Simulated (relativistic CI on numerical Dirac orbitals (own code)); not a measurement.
**Energy levels of Pa32+**

Method of calculation: Dirac-Coulomb-Breit CI, separate exchange-only KLI orbitals for each configuration, a model potential for QED, unscaled Slater integrals (own radial code, finite nucleus).

CI space (outside the closed core [Ar] 3d10): 4s2 4p6 4d10 4f13, 4s2 4p6 4d10 4f12 5s, 4s2 4p6 4d9 4f14, 4s2 4p6 4d10 4f11 5s2, 4s2 4p6 4d10 4f12 5p, 4s2 4p6 4d10 4f11 5s 5p, 4s2 4p6 4d10 4f11 5p2, 4s2 4p6 4d10 4f12 5d, 4s2 4p5 4d10 4f14, 4s2 4p6 4d10 4f11 5s 5d, 4s2 4p6 4d9 4f12 5s2, 4s2 4p6 4d9 4f13 5s, 4s2 4p6 4d10 4f11 5p 5d, 4s2 4p6 4d10 4f12 5f, 4s2 4p6 4d9 4f12 5s 5p, 4s 4p6 4d10 4f14, 4s2 4p6 4d10 4f12 6s, 4s2 4p6 4d9 4f13 5p, 4s2 4p6 4d10 4f11 5d2, 4s2 4p6 4d8 4f14 5s, 4s2 4p6 4d10 4f12 6p, 4s2 4p6 4d10 4f12 5g, 4s2 4p6 4d9 4f12 5p2, 4s2 4p6 4d8 4f14 5p, 4s2 4p6 4d10 4f12 6d, 4s2 4p6 4d8 4f13 5s2, 4s2 4p5 4d10 4f12 5s2, 4s2 4p6 4d9 4f13 5d, 4s2 4p6 4d10 4f12 7s, 4s2 4p6 4d8 4f14 5d, 4s2 4p5 4d10 4f13 5s, 4s2 4p5 4d9 4f14 5s, 4s2 4p6 4d9 4f13 6s. Levels of other configurations are missing.

The lowest level is 4s2 4p6 4d10 4f13 2F°_7/2, with 100 % of that term; Hund's rules for 4s2 4p6 4d10 4f13 give 2F° with J = 7/2, in agreement.

```csv
No.,Configuration,Term,J,E (cm⁻¹),%,Landé g,Lifetime (s)
1,4s2 4p6 4d10 4f13,2F°,7/2,0,100,1.138,
2,4s2 4p6 4d10 4f13,2F°,5/2,86056,100,0.852,1.02e-04
3,4f12(3H) 5s,4H,13/2,1270855,96,1.220,
4,4f12(3H) 5s,2H,11/2,1283183,59,1.094,
5,4f12(3F) 5s,4F,9/2,1285431,64,1.243,9.79e-07
6,4f12(1G) 5s,2G,7/2,1293090,39,1.031,2.94e-07
7,4f12(1D) 5s,2D,5/2,1330712,51,1.225,4.31e-07
8,4f12(1D) 5s,2D,3/2,1331166,51,0.765,9.80e-07
9,4f12(3H) 5s,4H,9/2,1357704,77,0.970,5.95e-05
10,4f12(3H) 5s,4H,11/2,1358693,62,1.112,6.66e-05
11,4f12(3F) 5s,4F,7/2,1369350,60,1.053,1.40e-06
12,4f12(1G) 5s,2G,9/2,1373818,38,1.106,6.40e-05
13,4f12(3F) 5s,4F,5/2,1378076,62,0.980,1.32e-06
14,4f12(3F) 5s,2F,7/2,1380081,58,1.068,7.93e-07
15,4f12(3P) 5s,4P,1/2,1398443,59,2.223,
16,4f12(3P) 5s,4P,5/2,1414927,55,1.283,3.61e-06
17,4f12(3F) 5s,4F,3/2,1417185,41,1.046,6.47e-06
18,4f12(1I) 5s,2I,13/2,1430169,96,1.078,2.03e-04
19,4f12(1I) 5s,2I,11/2,1430668,95,0.926,
20,4f12(3P) 5s,4P,3/2,1441057,68,1.567,
21,4f12(3H) 5s,4H,7/2,1448512,61,0.763,6.09e-07
22,4f12(3P) 5s,2P,1/2,1450921,75,1.142,
23,4f12(3H) 5s,2H,9/2,1456127,48,0.985,1.85e-05
24,4f12(1D) 5s,2D,5/2,1493713,48,1.179,1.01e-06
25,4f12(1D) 5s,2D,3/2,1494679,47,0.868,2.73e-05
26,4f12(1S) 5s,2S,1/2,1590763,70,1.960,
27,4f12(3H) 5p,4G°,11/2,1814472,59,1.198,2.61e-11
28,4f12(3H) 5p,2I°,13/2,1822658,44,1.115,2.52e-11
29,4f12(1G) 5p,2F°,7/2,1828551,32,1.192,2.59e-11
30,4f12(3F) 5p,2G°,9/2,1834101,35,1.086,2.52e-11
```

Energies count from the lowest computed level; ° marks odd parity; lifetimes are radiative, by E1, M1, E2, M2 decay to levels of this space only; some are left blank where a channel outside the calculation adds to the decay or the decay crosses a small, uncertain gap. Percentages are summed over parent terms; the parents shown are those of the largest component, closed shells are left out there.

The mean weight of the leading LS term, summed over parents, in these 30 levels is 62 %, and that of the leading jj configuration (from the same eigenvectors) 96 %, so jj coupling describes them better and the LS labels are nominal.

At this charge energies of transitions that change n are usually good to better than 1 %, and those within a shell (Δn = 0) to a few per cent.

LS names give the leading component of a level, which can be under half, so a name can repeat, a term be missing and a line seem to break the LS rules.

Time and hardware: the run behind this needed 21 s of wall time on one thread (processor not recorded).
